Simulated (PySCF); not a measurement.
# Correlation energy of At²⁺ (astatine, charge +2)

[Xe] 4f14 5d10 6s2 6p3, high-spin 4S determinant. All numbers are calculated (PySCF 2.14, the spin-free X2C one-electron Hamiltonian (Gaussian nucleus), in aug-cc-pVTZ-DK3). Frozen: [Xe] 4f14 5d10; 5 electrons correlated.

| level | correlation energy (mhartree) |
| --- | --- |
| CCSD | -62.53 |
| (T) | -1.33 |
| CCSD(T) | -63.86 |

Diagnostics: T1 = 0.0025, D1 = 0.0053, largest double amplitude 0.033.

Problem. Is a single reference adequate?

Solution. Yes, within this model without spin-orbit coupling: T1 lies below 0.03 and no double amplitude reaches 0.07.

Spin-orbit coupling is strong in this species, so the high-spin LS determinant is a model state.
